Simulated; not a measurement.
Reactions of C2H6BFS (`CBC(F)S`).

Program: an electronic-structure code. Geometries: PBE0-D4/def2-TZVP. ΔE: electronic, gas phase. CBS: MP2 limit from def2 TZ/QZ plus the TZ coupled-cluster correction, frozen cores. This one scheme is used for every species, atoms too. DFT in def2-TZVPP. B3LYP here is the variant with VWN-RPA as its local correlation; programs differ in this. Open shells (•) are unrestricted, without spin–orbit coupling. Spin–orbit coupling would lower the free atoms: a little for B, C, F, S. def2 core potentials past Kr. For I outer-core shells are correlated without core-valence functions, so the limit isn't a true one: a few kJ/mol of doubt a bond, and 10 to 20 or more in all where bonds break to atoms. Each species was taken in one conformer, which may not be the lowest. Close contacts that the SMILES don't draw, and that count in the energies: S···B 2.17 Å in `CBC(F)S`.

```csv
reaction,MP2/CBS(def2) (kJ/mol),r2SCAN-D4 (kJ/mol),B3LYP-D4 (kJ/mol),B2PLYP (kJ/mol)
`CBC(F)S` → B• + 2 C• + F• + 6 H• + S•,4083,4059,4026,3981
`CBC(F)S` + H₂S → `FC(S)S` + `BC`,78,86,75,74
`CBC(F)S` + H₂O → `CBC(O)F` + H₂S,47,35,24,23
`CBC(F)S` + HI → `CBI` + `FCS`,-71,-57,-63,-68
`CBC(F)S` + `NCF` → `CBNCF` + `FCS`,-117,-111,-122,-125
`CBC(F)S` + `C[SiH2]C` → `CBC[SiH2]C` + `FCS`,-5,1,-8,-8
`CBC(F)S` + PH₃ → `CBP` + `FCS`,-11,-9,-15,-16
`CBC(F)S` + `C=CCC=O` → `CBC=O` + `C=CCC(F)S`,37,43,33,34
`CBC(F)S` → `[CH]F` + `CBS`,303,301,273,268
`CBC(F)S` → `CCB(F)S`,-305,-292,-296,-303
```

(1) Give the CCSD(T)/CBS values in the same order. (An estimate is asked.)

Largest T1 diagnostic: 0.018, for `[CH]F`.

Results:

(1) The program gave: 4012, 76, 34, -67, -120, -8, -14, 33, 273, -301 kJ/mol.

Wall times of runs on species here (2 to 16 atoms): PBE0-D4/def2-TZVPP single point (21 runs), 0.2 to 7 s each on 2 to 4 threads, plus one NVIDIA H100 GPU for one of the runs; PBE0-D4/def2-TZVP vibrational analysis (15 runs), 0.8 s to 5.1 min each on 2 to 4 threads. They ran on various AMD EPYC, Arm Neoverse and Intel Xeon processors (where recorded). Some hosts and some GPUs were shared with other jobs. The program was a development build.
